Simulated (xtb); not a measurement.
C4H6ClF, SMILES C[C@]1(F)C[C@H]1Cl. All values are semi-empirical tight-binding results from xtb (GFN2-xTB unless named), good for trends rather than for accurate numbers. The structure is a stationary point at GFN2-xTB. The structure was generated by enumeration; whether it is a known compound was not checked.

Computed properties:
The orbital gap comes out as 6.73 eV and the dipole moment is 3.47 D. The zero-point energy is 56.5 kcal/mol. The G − E(el) at 298.15 K (modified RRHO) is 37.2 kcal/mol, the static polarisability (D4 model) is 59.3 bohr³ and the solvation energy, GFN2-xTB/ALPB(water) is -4.1 kcal/mol. The solvation energy, GFN2-xTB/ALPB(acetonitrile) comes out as -5.4 kcal/mol.
